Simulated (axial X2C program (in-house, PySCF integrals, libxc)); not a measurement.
## Which molecule has these constants?

All values come from calculations with an axial X2C code built on PySCF integrals, spin-free (one-electron X2C) or two-component (2c: spin–orbit coupling with atomic mean-field Coulomb and Gaunt terms, which also bring small scalar terms), in Dyall basis sets with cores contracted in-house; open shells are unrestricted.

A two-component PBE0 calculation in a Dyall 3-zeta basis gave Re = 2.359 Å, ωe = 363.4 cm⁻¹, De = 1.66 eV, Ω = 1.

Question: Which molecule is it?
A. GeAt⁻
B. SiAt⁻
C. AtC⁻

Answer: C. The others have GeAt⁻ 2.850 Å and 141.3 cm⁻¹ (Ω = 1); SiAt⁻ 2.775 Å and 219.9 cm⁻¹ (Ω = 1).

Each entry is the lowest single determinant of a limited PBE0 search at one distance. De goes to single-determinant-based atoms at the same level (for ions the charge split of lowest energy) and is withheld (n/a) where an atom does not fit its ground term or J level. Main or longest-lived isotopes. One determinant is a doubtful description, or other states lie close, for AtC⁻, GeAt⁻, SiAt⁻; these need not be ground states, and all values refer to the states named. Some open-shell Ω = 0 determinants are out of reach, so the Ω given for AtC⁻, GeAt⁻, SiAt⁻ need not be the lowest component. With several unpaired electrons the Ω given is that of one determinant, not necessarily of the lowest component. Some light 2c atoms are not at their ground J level, so De misses part of their lowering (0.04 eV or less). The functionals have no current term, which raises determinants with orbital currents.

Time and hardware: 3 timed runs behind this (inputs of 2 atoms) took 12 to 19 s of wall time each, on one thread of Arm Neoverse V1 (where recorded). Some hosts were shared with other jobs.
